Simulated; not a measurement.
Problem. The mean radii <r> (bohr) of the occupied orbitals of an atom or ion are listed with their occupations. Calculated with a radial shooting solver on a logarithmic mesh with Libxc functionals: non-relativistic Kohn-Sham, r2SCAN, spin-unpolarised, spherical densities, point nucleus; meta-GGA in the generalised Kohn-Sham scheme.

orbital  occ.      <r>
1s          1  0.01670
2s          2  0.06757
2p          1  0.05661
3p          1   0.1434

Name the element and its charge.

Solution. Z = 90, thorium, charge +85: Th85+ in 1s1 2s2 2p1 3p1. The 1s radius gives Z: for a bare nucleus <r> = 1.5/Z, 0.01667 bohr for Z = 90, and screening makes it slightly larger (0.01670 here). The occupations add up to 5, and the charge is Z minus that.

The run behind this needed 0.05 s (wall time) on one thread (processor not recorded).
